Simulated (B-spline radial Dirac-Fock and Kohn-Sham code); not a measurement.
## Magnetic form factor of the 6d shell of Bh

System: the Bh atom, 1s2 2s2 2p6 3s2 3p6 3d10 4s2 4p6 4d10 4f14 5s2 5p6 5d10 5f14 6s2 6p6 6d7 (not the ground configuration).

Level of theory: Dirac-Fock densities; a radial atomic solver. ⟨j_K⟩ is the integral of the 6d radial density with the spherical Bessel function j_K(4πsr), s = sin θ/λ.

```
s (Å⁻¹)     ⟨j0⟩     ⟨j2⟩     ⟨j4⟩
      0   1.0000   0.0000   0.0000
   0.05   0.8876   0.0435   0.0011
    0.1   0.6323   0.1297   0.0117
   0.15   0.3713   0.1928   0.0358
    0.2   0.1760   0.2111   0.0644
   0.25   0.0556   0.1942   0.0877
    0.3  -0.0062   0.1587   0.1013
   0.35  -0.0296   0.1179   0.1049
    0.4  -0.0312   0.0798   0.1004
   0.45  -0.0224   0.0485   0.0903
    0.5  -0.0105   0.0251   0.0771
    0.6   0.0090  -0.0002   0.0487
    0.7   0.0168  -0.0061   0.0251
    0.8   0.0157  -0.0030   0.0095
    0.9   0.0106   0.0023   0.0012
      1   0.0051   0.0064  -0.0017
    1.1   0.0009   0.0084  -0.0014
    1.2  -0.0013   0.0084   0.0003
    1.4  -0.0015   0.0053   0.0039
    1.6   0.0006   0.0018   0.0052
```

Radial moments of the shell: ⟨r²⟩ = 6.582, ⟨r⁴⟩ = 93.29, ⟨r⁶⟩ = 2624 in powers of bohr.

Values without a named source are computed, but for edge energies of neutral atoms, which are taken from tables.
